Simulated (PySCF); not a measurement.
## Polarisability of [W(CHO)(CO)5]-

[W(CHO)(CO)5]-, C6HO6W (charge -1 and singlet state).
Cartesian coordinates in Å at the PBE0-D3(BJ)/def2-SVP level; atoms count from 1:
```xyz
14
C6HO6W angstrom
W      0.0037    0.0012   -0.3079
C      0.0016   -0.0140    1.9745
O     -0.9555   -0.0320    2.7227
H      1.0258   -0.0049    2.4879
C     -0.0283    0.0077   -2.3337
O     -0.0480    0.0076   -3.4940
C      2.0491    0.0167   -0.3181
O      3.2042    0.0217   -0.3195
C     -2.0559   -0.0179   -0.2374
O     -3.2059   -0.0285   -0.2077
C     -0.0206    2.0370   -0.0703
O     -0.0316    3.1725    0.1378
C      0.0157   -2.0365   -0.0930
O      0.0262   -3.1743    0.1017
```

Level: PBE0/def2-SVPD (PySCF), static field, nuclei fixed, core orbitals frozen in the response. The polarisability tensor in these axes (au):

```
x   165.17   0.03  -2.18
y     0.03 156.88   0.03
z    -2.18   0.03 158.96
```

Task: Diagonalise the tensor; give its mean and Δα, where Δα² is half the sum of the squared differences of the eigenvalues.

Result: Principal values 156.88, 158.27 and 165.86 au; mean 160.33 au = 23.76 Å³ = 26.44 × 10⁻⁴⁰ C²·m²/J; Δα = 8.37 au (5 % of the mean).

Task: Along which axes do the principal values lie, and how far do the nuclei extend along each?

Result: Largest value along (0.95, 0.00, -0.30), where the nuclei span 6.15 Å; middle along (0.30, 0.03, 0.95), 6.03 Å; least along (-0.01, 1.00, -0.02), 6.34 Å. 

Task: Rayleigh depolarisation ratio (linearly polarised light, static tensor)?

Result: ρ = 3Δα²/(45ᾱ² + 4Δα²) = 210.3/(1156827 + 280.3) = 0.000182.

Task: Sum over states: ᾱ = Σ f/ω², ω in Eh. What share falls to these 10 lowest TDDFT singlets (eV, f)? 2.87, 0.0001; 3.07, 0.0011; 3.16, 0.0205; 3.24, 0.0000; 3.36, 0.0006; 3.37, 0.0000; 3.42, 0.0070; 3.45, 0.0051; 3.48, 0.0003; 3.58, 0.0162.

Result: They add up to 3.36 au, 2.1 % of the 160.33 au; the largest single term is 1.52 au, from the state at 3.16 eV. Terms in order: 0.00, 0.08, 1.52, 0.00, 0.04, 0.00, 0.44, 0.32, 0.02, 0.94 au. Higher excitations give the rest. The strengths listed sum to 0.051.

Geometry: PBE0-D3(BJ)/def2-SVP; no solvent, vibrations or thermal averaging. Atoms past krypton carry effective core potentials; spin–orbit coupling is left out.

Timing: the TDDFT PBE0/def2-SVPD run behind this (14 atoms in its input) needed 75 s of wall time on one thread of AMD EPYC 9B45, with a peak memory of 1.5 GiB. The host was shared with other jobs.
